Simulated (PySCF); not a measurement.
Level of theory: ωB97X-D3(BJ)/def2-TZVP // B3LYP-D3(BJ)/def2-TZVP (PySCF 2.14.0). All species are isolated molecules in the gas phase. One relaxed conformer stands for a flexible species; it need not be the lowest. Excitations are Tamm–Dancoff values on a coarser integration grid. The basis has no diffuse functions, so Rydberg states are missing or too high.

Reference species (SMILES): `O=[SiH][Si@@H](O)[SiH3]` (O–Si–Si–Si torsion 119°, Si–Si–O–H torsion -2°) (neutral, multiplicity 1).

The S1–T1 gap (TDA) is 0.51 eV. The HOMO is -9.97 eV and the T1 excitation (TDA) is 3.29 eV. The brightest of the four lowest singlets (TDA) comes out as 5.98 eV.

After one change: the S1–T1 gap (TDA) goes up by 0.10 eV; the HOMO increases by 0.73 eV; the T1 excitation (TDA) rises by 0.86 eV; the brightest of the four lowest singlets (TDA) falls by 0.48 eV.

Q: Name the change that produced these shifts. The new species is one of these.
A) `O[SiH](O)[SiH]=[SiH2]`
B) `O=[Si](O)[SiH2][SiH3]` (Si–Si–O–H torsion -178°, O–Si–Si–Si torsion -108°)
C) `O[SiH]1[SiH2]O[SiH2]1` (H–O–Si–Si torsion 44°)
D) `O1[SiH2]O[SiH2][SiH2]1`

A: C, `O[SiH]1[SiH2]O[SiH2]1` (H–O–Si–Si torsion 44°)
